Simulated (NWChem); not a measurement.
|  | SMILES | formula | geometry optimised at |
|---|---|---|---|
| A | [Cl][In]([Cl])[I] | InICl2 | PBE0/def2-SVP |
| B | [F][SnH] | SnHF, singlet | PBE0/def2-SVP |
| C | [SnH2] | SnH2, singlet | PBE0/def2-SVP |
| D | ClC(Cl)=C(C)F | C3H3Cl2F | PBE0/def2-SVP |

Task: Rank by dipole moment, lowest first, as NWChem gives it at LC-wPBE (HJS exchange hole, range parameter 0.4 per bohr)/def2-SVP; def2 core potentials past Kr.

Result: C (0.53 D), A (1.19 D), D (2.07 D), B (2.67 D)
